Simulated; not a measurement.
A set of 12 reactions (redistribution), with CCSD(T)/CBS values in kJ/mol:

```
                                                                               reaction     ΔE
   `O[Si]1(F)O[SiH2]1` + `O[SiH2][GeH2][F]` → `F[Si]1(F)O[SiH2]1` + `O[SiH2][GeH2][OH]`    2.2
                   `C[O][Al]([OH])[SH]` + `COB(C)Br` → `C[O][Al]([SH])[Br]` + `COB(C)O`  -73.4
           `C[CH](C)[Ga]([CH3])[Cl]` + `[SiH]Cl` → `[CH3][Ga]([Cl])[Cl]` + `CC(C)[SiH]`    8.6
      `N[SiH](O)[SiH2]F` + `C[CH]([AlH2])CCl` → `C[CH]([AlH2])[SiH2]F` + `N[SiH](O)CCl`  -90.0
        `[NH2][AlH2]` + `CC(F)[SiH2][CH2][InH2]` → `[AlH2][CH2][InH2]` + `CC(F)[SiH2]N`   80.0
`[SiH3][SiH]1C=CS1` + `C=C(C)[SiH2][SiH3]` → `C=C([SiH3])[SiH2][SiH3]` + `C[SiH]1C=CS1`  -39.9
                    `N=C(F)BS` + `N[SiH2][CH2][GeH3]` → `N[SiH2]CBS` + `N=[C](F)[GeH3]`    7.5
                               `C[SiH2][O][ZnH]` + `CBOC` → `CO[BH][ZnH]` + `CO[SiH2]C`  216.4
        `[AlH2][Br]` + `F[SiH]([SiH3])O[SiH3]` → `[SiH3][O][AlH][Br]` + `F[SiH2][SiH3]`  -38.6
    `C[SiH](N)Br` + `F[SiH2]N([SiH3])[SiH3]` → `N[SiH]([SiH3])Br` + `CN([SiH3])[SiH2]F`  148.6
              `C[BH][GaH2]` + `[NH2][Al]([F])[F]` → `[BH2][GaH2]` + `C[NH][Al]([F])[F]`   92.0
                        `C[O][Al]([OH])[Br]` + `F[SiH3]` → `C[O][AlH][Br]` + `O[SiH2]F`   16.4
```

Computed with an electronic-structure code on PBE0-D4/def2-TZVP structures; ΔE is electronic, products minus reactants. CCSD(T)/CBS adds triple-zeta CCSD(T) − MP2 to the extrapolated MP2 energy (def2 sets, frozen cores). This one scheme is used for every species. Functionals use def2-TZVPP. B3LYP here is the variant with VWN-RPA as its local correlation; programs differ in this. def2 core potentials past Kr. For Br, Ga, Ge, In outer-core shells are correlated without core-valence functions, which leaves a few kJ/mol of doubt a bond. Scalar relativity is left out up to krypton. One conformer a species, not always the lowest. Close contacts that the SMILES don't draw, and that count in the energies: F···Al 2.07 Å in `C[CH]([AlH2])[SiH2]F`; In···F 2.49 Å in `CC(F)[SiH2][CH2][InH2]`.

Give the mean, mean absolute and largest difference (level minus CCSD(T)/CBS, kJ/mol) for: PBE-D4, r2SCAN-D4, PBE0-D4, B3LYP-D4, ωB97X-V, ωB97M-V, B2PLYP, PBE, PBE0, B3LYP, MP2/def2-TZVPP, SCS-MP2/def2-TZVPP, CCSD(T)/def2-TZVPP, SCS-MP2/def2-QZVPP. (Best estimate.)

Computed: 
| level | mean | mean absolute | largest |
| --- | --- | --- | --- |
| PBE-D4 | -2.9 | 9.3 | -25.1 |
| r2SCAN-D4 | -1.7 | 4.2 | -17.2 |
| PBE0-D4 | -3.3 | 7.7 | -16.1 |
| B3LYP-D4 | -1.4 | 4.6 | -12.0 |
| ωB97X-V | -2.7 | 4.9 | -10.4 |
| ωB97M-V | -2.9 | 4.7 | -8.9 |
| B2PLYP | -1.6 | 3.0 | -9.6 |
| PBE | -3.7 | 10.4 | -26.8 |
| PBE0 | -4.0 | 8.5 | -17.3 |
| B3LYP | -2.6 | 6.3 | -16.5 |
| MP2/def2-TZVPP | -0.4 | 4.2 | 8.8 |
| SCS-MP2/def2-TZVPP | -1.0 | 3.0 | 5.6 |
| CCSD(T)/def2-TZVPP | -1.5 | 1.9 | -5.2 |
| SCS-MP2/def2-QZVPP | -0.2 | 3.0 | 7.4 |

The largest T1 diagnostic in the set is 0.016, for `CO[BH][ZnH]` (customary mark 0.02).

CCSD(T)/CBS is a level of theory with its own doubt, and the functionals carry their triple-zeta basis error, so these figures describe this set and don't rank the functionals.

Wall times of runs on species here (3 to 16 atoms): PBE-D4/def2-TZVPP single point (48 runs), 0.65 to 4.5 s each on 2 to 4 threads, plus one NVIDIA H100 GPU for 3 of the runs; r2SCAN-D4/def2-TZVPP single point (48 runs), 1.4 to 9 s each on 2 to 4 threads, plus one NVIDIA H100 GPU for 3 of the runs; wB97X-V/def2-TZVPP single point (48 runs), 2 to 15 s each on 2 to 4 threads, plus one NVIDIA H100 GPU for 3 of the runs; CCSD(T)/def2-QZVPP single point (7 runs), 6.5 to 77 s each on 2 threads, plus one NVIDIA H100 GPU for 4 of the runs; PBE0-D4/def2-TZVP relaxation (48 runs), 2.8 s to 2.8 min each on 2 to 4 threads, plus one NVIDIA H100 GPU for 4 of the runs; PBE0-D4/def2-TZVP vibrational analysis (38 runs), 7.5 s to 5.1 min each on 2 to 4 threads, plus one NVIDIA H100 GPU for 3 of the runs. They ran on various AMD EPYC, Arm Neoverse and Intel Xeon processors (where recorded). Some hosts and some GPUs were shared, and the program was a development build.
